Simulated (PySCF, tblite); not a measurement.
Rigid-rotor lines calculated for a species of formula C5H10OSSi (commonest isotopes; PBE0/pcSseg-1 in PySCF (dipole) on a GFN2-xTB geometry, gas phase), labelled J(Ka,Kc):

```json
{"transition": "1(0,1) ← 0(0,0)", "MHz": "2037.8"}
{"transition": "1(1,1) ← 0(0,0)", "MHz": "2766.6"}
{"transition": "2(1,2) ← 1(1,1)", "MHz": "3930.1"}
{"transition": "2(0,2) ← 1(0,1)", "MHz": "4055.9"}
{"transition": "2(1,1) ← 1(1,0)", "MHz": "4221.2"}
```

Task: Find the rotational constants.

Result: 1(0,1) ← 0(0,0) is B + C, 2(1,1) ← 1(1,0) is 3B + C and 2(1,2) ← 1(1,1) is B + 3C, so B − C is half the difference of the last two, 145.5 MHz. 1(1,1) ← 0(0,0) is A + C. A = 1820.5, B = 1091.7, C = 946.1 MHz.

Task: What moments of inertia, asymmetry and inertial defect follow?

Result: I = 505379 MHz·u·Å² over each constant: Ia = 277.61, Ib = 462.93, Ic = 534.16 u·Å²; κ = (2B − A − C)/(A − C) = -0.667 (asymmetric top); Δ = Ic − Ia − Ib = -206.39 u·Å².

Task: Which dipole components do these lines need?

Result: μa and μb (a-type: ΔKa even, ΔKc odd; b-type: both odd). The calculation gives |μa| = 0.45 D, |μb| = 0.27 D, |μc| = 1.93 D.

Task: Predict further lines from these constants: 3(3,1) ← 3(2,1); 2(1,1) ← 2(1,2); 3(2,2) ← 3(1,2); 2(1,2) ← 2(0,2); 1(1,0) ← 0(0,0); 3(2,2) ← 2(1,2); 3(0,3) ← 2(1,2); 1(1,1) ← 1(0,1); 3(3,0) ← 2(2,1); 2(2,0) ← 2(1,1); 3(1,2) ← 3(0,3); 2(1,1) ← 1(0,1); 3(2,1) ← 2(1,2); 3(3,1) ← 3(2,2); 2(1,1) ← 2(0,2).

Result: 
| transition | MHz | type | branch |
| --- | --- | --- | --- |
| 2(1,1) ← 2(1,2) | 437 | a | Q |
| 2(1,2) ← 2(0,2) | 603 | c | Q |
| 1(1,1) ← 1(0,1) | 729 | c | Q |
| 2(1,1) ← 2(0,2) | 1040 | b | Q |
| 3(1,2) ← 3(0,3) | 1321 | b | Q |
| 3(2,2) ← 3(1,2) | 1981 | c | Q |
| 2(2,0) ← 2(1,1) | 2206 | b | Q |
| 1(1,0) ← 0(0,0) | 2912 | c | R |
| 3(3,1) ← 3(2,1) | 3923 | c | Q |
| 3(3,1) ← 3(2,2) | 4019 | b | Q |
| 2(1,1) ← 1(0,1) | 5096 | c | R |
| 3(0,3) ← 2(1,2) | 5434 | b | R |
| 3(2,2) ← 2(1,2) | 8736 | c | R |
| 3(2,1) ← 2(1,2) | 8833 | b | R |
| 3(3,0) ← 2(2,1) | 10135 | b | R |

Task: Which structure gave them?

Result: `C=C[SiH2]S[C@H](C)C=O`, point group C1. Three constants can't fix a structure by themselves; this is the one that was computed:
```xyz
18
C5H10OSSi angstrom
C     -2.432   -0.159    0.950
C     -2.217   -0.550   -0.298
Si    -0.863   -1.752   -0.805
S      0.827   -0.569   -1.506
C      0.972    0.672   -0.144
C      1.900    1.797   -0.550
C      1.505   -0.242    0.906
O      0.826   -0.837    1.705
H     -3.205    0.550    1.208
H     -1.840   -0.533    1.769
H     -2.836   -0.138   -1.089
H     -0.391   -2.600    0.278
H     -1.200   -2.478   -2.022
H     -0.033    1.025    0.095
H      2.000    2.508    0.268
H      1.501    2.313   -1.420
H      2.882    1.404   -0.803
H      2.596   -0.404    0.839
```

The values belong to one conformer (point group C1) with, in the numbering `[CH2:1]=[CH:2][SiH2:3][S:4][C@H:5]([CH3:6])[CH:7]=[O:8]`, C1–C2–Si3–S4 -97°, C2–Si3–S4–C5 48°, Si3–S4–C5–C6 -168°, S4–C5–C7–O8 -92°. Its GFN2-xTB frequencies are all real (lowest 48 cm⁻¹). These are rigid-rotor constants of the computed structure; measured ground-state constants (B0) also hold zero-point vibration. A rigid rotor knows nothing of internal rotation, which can split or shift real lines.

On one thread, Arm Neoverse N1 (aarch64), no GPU, shared host with 64 logical CPUs at a one-minute load of 59, this took 74 s wall (with the writing of density and orbital grids) and 0.90 GiB of memory at its peak. This is the PBE0/pcSseg-1 job that gave the dipole, with the shieldings it also computed.
